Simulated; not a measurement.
`[SiH3]SB1BC1`. The species carries charge 0 and has multiplicity 1.

Z-matrix (Å, degrees):
```
Si
S 1 2.151
H 1 1.486 2 109.6
H 1 1.482 2 110.3 3 120.7
H 1 1.483 2 106.8 3 -119.0
B 2 1.772 1 99.2 3 -63.8
C 6 1.637 2 135.8 1 27.9
B 6 1.553 2 167.3 1 -177.6
H 7 1.104 6 79.7 2 31.3
H 7 1.088 6 150.4 2 -77.2
H 8 1.183 6 151.3 2 70.8
```

Q: What are the harmonic wavenumbers in cm⁻¹ at PBE0-D4/def2-TZVP (finite differences of forces, unscaled)? (Best estimate.)

A: the program gave: 95, 110, 134, 237, 328, 360, 434, 491, 534, 621, 629, 683, 774, 858, 903, 933, 940, 949, 1098, 1315, 1417, 2224, 2244, 2253, 2738, 3029, 3154.

Q: Is this a minimum?

A: Yes, all 27 modes are real.

Q: Give the ideal-gas thermochemistry at 298.15 K and 1 bar (rigid rotor, harmonic oscillator; point group C1, symmetry number 1).

A: Zero-point energy 176.4 kJ/mol; H(298) − E = 199.1 kJ/mol; entropy 356.3 J/(mol·K), of which translation 166.3, rotation 114.0, vibration 76.0; G(298) − E = 92.9 kJ/mol. Modes under 100 cm⁻¹ are hindered rotations or soft bends, so the harmonic entropy is rough.

Q: Rotational constants (cm⁻¹)?

A: 0.201, 0.06657, 0.05198.

Wall times of runs on this molecule (11 atoms): PBE0-D4/def2-TZVP relaxation, 38 s; PBE0-D4/def2-TZVP vibrational analysis, 2.1 min. They ran on 4 threads (processor not recorded). The program was a development build.
